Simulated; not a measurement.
**Worked example: the step energy**

An elementary step of CH5AlO2S, closed shell (CH₅AlO₂S ([CH3][O][Al]([OH])[SH]) → AlHSO ([OH][Al][S]) + CH₄O ([CH3][OH]) (still joined by a long Al–O bond); Al–O, S–H broken or loosened, O–H formed or tightened). “Start” and “end” are the PBE0-D4/def2-TZVP structures reached by relaxing down either side of its saddle point, with the molecules still in contact.

Program: an electronic-structure code. Basis: def2-TZVPP and def2-QZVPP. Cores are frozen in the correlated methods.

Energies in eV:

| quantity | end | start |
| --- | --- | --- |
| Hartree–Fock, triple zeta (X = 3) | -22590.16649 | -22591.42196 |
| Hartree–Fock, quadruple zeta (X = 4) | -22590.92490 | -22592.18417 |
| MP2 correlation, X = 3 | -24.60326 | -24.54011 |
| MP2 correlation, X = 4 | -26.60558 | -26.51345 |
| CCSD(T) correlation, X = 3 | -26.55549 | -26.50134 |

Task: Work out the step energy at the basis limit: extrapolate Hartree–Fock as E(X) = E∞ + A exp(−7.88 √X) and the MP2 correlation as E(X) = E∞ + B X^−2.97 (the exponents that Neese and Valeev fitted for def2-TZVPP and QZVPP), then add CCSD(T) − MP2 in triple zeta.

Result: Each step is linear, so take the differences first (end − start): Hartree–Fock 1.25547 (X = 3) and 1.25927 (X = 4); MP2 correlation -0.06315 and -0.09213; CCSD(T) correlation -0.05415.
Two points give E∞ = E(4) + w [E(4) − E(3)], with w = 1/(exp(7.88 (2 − √3)) − 1) = 0.1377 for Hartree–Fock and w = 1/((4/3)^2.97 − 1) = 0.7407 for the correlation.
Hartree–Fock: 1.25927 + 0.1377 × 0.00380 = 1.2598 eV.
MP2 correlation: -0.09213 + 0.7407 × (-0.02898) = -0.1136 eV.
CCSD(T) − MP2: -0.05415 − (-0.06315) = 0.0090 eV.
Sum: 1.2598 + (-0.1136) + 0.0090 = 1.1552 eV, or 26.64 kcal/mol. Plain CCSD(T) in triple zeta gives 1.2013 eV, so the larger basis shifts the result by -0.0461 eV.

The T1 diagnostic stays at or below 0.014.

Labels in which every atom is bracketed show which atoms are joined, not bond orders.

For scale, one of the runs: CCSD(T)/def2-TZVPP, 247 basis functions, launched by `dft run in.yaml --threads 4 --pin off --events-out ev --progress --plain --max-ram 9574MiB`. The run took 2.6 min on 4 CPU threads of an Intel Xeon (shared host), with 5 GiB of host memory at its peak.
